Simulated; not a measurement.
Input:
A basis named .json is the Basis Set Exchange file of that set.

Input:
```yaml
crystal:
  periodic: [false, false, false]
  atoms:
    - {symbol: Ta, position_ang: [0.00000000, 0.00000000, 0.00000000]}
    - {symbol: F, position_ang: [0.00000000, 0.00000000, 1.89161714]}
    - {symbol: F, position_ang: [-0.00000000, -0.00000000, -1.89161714]}
basis:
  gaussian:
    orbitals: def2-TZVPPD.json
total_charge: 1
magnetization: {spin_polarized: true, initial_magnetization: 2}
correlation: {method: ccsd_t, electrons: outside_noble_gas}
```

Q: Which total energy does the run end on?

A: -255.78996 Eh (CCSD(T)/def2-TZVPPD). The basis has 139 functions.

This state (charge 1, triplet) is run at the relaxed geometry of the species with charge 0 and multiplicity 4.
